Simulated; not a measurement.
Reactions of C3H6ClN, SMILES `CN=C(C)Cl`.

Isolated molecules relaxed with PBE0-D4/def2-TZVP; ΔE leaves out vibrations. CCSD(T)/CBS adds triple-zeta CCSD(T) − MP2 to the extrapolated MP2 energy (def2 sets, frozen cores). This one scheme is used for every species. Double bonds are as drawn, so ΔE can hold a change between cis and trans. DFT in def2-TZVPP. B3LYP here is the variant with VWN-RPA as its local correlation; programs differ in this. For Mg outer-core shells are correlated without core-valence functions, which leaves a few kJ/mol of doubt a bond. Each species was taken in one conformer, which may not be the lowest.

| reaction | CCSD(T)/CBS(def2) (eV) |
| --- | --- |
| `C/N=C(/C)Cl` + H₂O → `C/N=C(/O)Cl` + CH₄ | 0.16 |
| `C/N=C(/C)Cl` + `NB(O)F` → `COB(N)F` + `C/N=C/Cl` | 0.89 |
| `C/N=C(/C)Cl` + `C=C(N)O` → `C=C(N)OC` + `CC(=N)Cl` | 0.23 |
| `C/N=C(/C)Cl` + `[SH][Mg][SH]` → `C[S][Mg][SH]` + `C/N=C/Cl` | ? |
| `C/N=C(/C)Cl` + `OB(S)Cl` → `COB(S)Cl` + `CC(=N)Cl` | ? |
| `C/N=C(/C)Cl` + H₂ → `C/C=N/C` + HCl | -0.50 |

Question: Fill in the missing values. (Best estimate.)

Answer: The calculation gave: `C/N=C(/C)Cl` + `[SH][Mg][SH]` → `C[S][Mg][SH]` + `C/N=C/Cl`: +0.72 eV; `C/N=C(/C)Cl` + `OB(S)Cl` → `COB(S)Cl` + `CC(=N)Cl`: +0.33 eV.

Largest T1 diagnostic: 0.013, for `C/N=C(/O)Cl`.

Wall times of runs on species here (2 to 12 atoms): PBE0-D4/def2-TZVPP single point (17 runs), 0.05 to 4.3 s each; PBE0-D4/def2-TZVP vibrational analysis (14 runs), 0.15 s to 3.6 min each. They ran on 2 to 4 threads of various AMD EPYC and Arm Neoverse processors (where recorded). Some hosts were shared, so the times are rough. The program was a development build.
